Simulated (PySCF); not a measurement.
The aim was a calculation of H$_{2}$AlO$_{2}$ (SMILES [OH][Al+][OH]), charge +1, singlet, at a GFN2-xTB geometry (such geometries of metal compounds can be far from the true shape) with MP2/6-31G in PySCF.

Input for PySCF:
```python
from pyscf import gto, scf, mp

mol = gto.M(
    atom='''
Al    0.001321    0.023369    0.005604
O     1.237463    0.111111   -1.016951
H     1.881588    0.603802   -1.537268
O    -1.244159   -0.229572    0.988542
H    -1.845195    0.040093    1.691683
''',
    basis='6-31g',
    charge=1,
    spin=0,
    verbose=4,
)

mf = scf.RHF(mol)
mf.kernel()

pt = mp.MP2(mf, frozen=14)
pt.kernel()
print('E(MP2) = %.10f' % pt.e_tot)
```

Output, abridged:

```
PySCF version 2.14.0

[INPUT] verbose = 4
[INPUT] num. atoms = 5
[INPUT] num. electrons = 30
[INPUT] charge = 1
[INPUT] spin (= nelec alpha-beta = 2S) = 0
[INPUT] symmetry False subgroup None
[INPUT] Mole.unit = angstrom
[INPUT] Symbol           X                Y                Z      unit          X                Y                Z       unit  Magmom
[INPUT]  1 Al     0.001321000000   0.023369000000   0.005604000000 AA    0.002496328211   0.044161009805   0.010590025202 Bohr   0.0
[INPUT]  2 O      1.237463000000   0.111111000000  -1.016951000000 AA    2.338466159283   0.209969359427  -1.921758872103 Bohr   0.0
[INPUT]  3 H      1.881588000000   0.603802000000  -1.537268000000 AA    3.555685999268   1.141020413465  -2.905015500058 Bohr   0.0
[INPUT]  4 O     -1.244159000000  -0.229572000000   0.988542000000 AA   -2.351119765413  -0.433828205869   1.868073642630 Bohr   0.0
[INPUT]  5 H     -1.845195000000   0.040093000000   1.691683000000 AA   -3.486913196417   0.075764789512   3.196817559583 Bohr   0.0

nuclear repulsion = 95.5214224497695
number of shells = 21
number of NR pGTOs = 98
number of NR cGTOs = 35
basis = 6-31g
ecp = {}

******** <class 'pyscf.scf.hf.RHF'> ********
method = RHF
initial guess = minao
damping factor = 0
level_shift factor = 0
DIIS = <class 'pyscf.scf.diis.CDIIS'>
diis_start_cycle = 1
diis_space = 8
diis_damp = 0
SCF conv_tol = 1e-09
SCF conv_tol_grad = None
SCF max_cycles = 50
direct_scf = True
direct_scf_tol = 1e-13
Set gradient conv threshold to 3.16228e-05
Initial guess from minao.
init E= -392.926593560766
  HOMO = -0.519323861102244  LUMO = -0.133475320951699  gap/eV = 10.49947
cycle= 1 E= -392.460936311716  delta_E= 0.466  |g|= 0.59  |ddm|= 2.06
  HOMO = -0.666469656702489  LUMO = -0.196078174612757  gap/eV = 12.80000
cycle= 2 E= -392.512004311251  delta_E= -0.0511  |g|= 0.362  |ddm|= 0.672
  HOMO = -0.749834360803842  LUMO = -0.204724887166814  gap/eV = 14.83318
cycle= 3 E= -392.536608609967  delta_E= -0.0246  |g|= 0.0361  |ddm|= 0.218
  HOMO = -0.739267889436716  LUMO = -0.198173131603586  gap/eV = 14.72394
cycle= 4 E= -392.537088104601  delta_E= -0.000479  |g|= 0.00414  |ddm|= 0.0554
  HOMO = -0.738932849203295  LUMO = -0.198423109329602  gap/eV = 14.70802
cycle= 5 E= -392.537101571828  delta_E= -1.35e-05  |g|= 0.0011  |ddm|= 0.00991
  HOMO = -0.738820803037138  LUMO = -0.198463614292341  gap/eV = 14.70387
cycle= 6 E= -392.537102591119  delta_E= -1.02e-06  |g|= 0.000144  |ddm|= 0.00287
  HOMO = -0.738819519258974  LUMO = -0.198466097956736  gap/eV = 14.70377
cycle= 7 E= -392.537102602735  delta_E= -1.16e-08  |g|= 3.13e-05  |ddm|= 0.000308
  HOMO = -0.738814032286077  LUMO = -0.198468953632753  gap/eV = 14.70354
cycle= 8 E= -392.537102603496  delta_E= -7.62e-10  |g|= 7.7e-06  |ddm|= 7.26e-05
  HOMO = -0.738813968392275  LUMO = -0.198468914345464  gap/eV = 14.70354
Extra cycle  E= -392.537102603546  delta_E= -4.99e-11  |g|= 4.01e-06  |ddm|= 1.45e-05
converged SCF energy = -392.537102603546

******** <class 'pyscf.mp.mp2.RMP2'> ********
nocc = 1, nmo = 21
frozen orbitals 14
E(RMP2) = -392.543022415885  E_corr = -0.00591981233891597
E(SCS-RMP2) = -392.544206378353  E_corr = -0.00710377480669917
E_corr(same-spin) = 0
E_corr(oppo-spin) = -0.00591981233891597
E(MP2) = -392.5430224159
```

Question: Diagnose this run.

Answer: frozen was given the number of core electrons, 14, but PySCF reads it as a number of orbitals, so 14 of the 15 occupied orbitals were frozen (nocc = 1). The run ends without an error, but with the wrong result: -392.54302 Eh against -392.81655 Eh for the correct input (171.6 kcal/mol). Signs: MP2 correlation energy -0.0059 Eh in place of -0.2794 Eh. Mend: give the number of core orbitals, or none as in the mended run.
```diff
-pt = mp.MP2(mf, frozen=14)
+pt = mp.MP2(mf)
 pt.kernel()
```
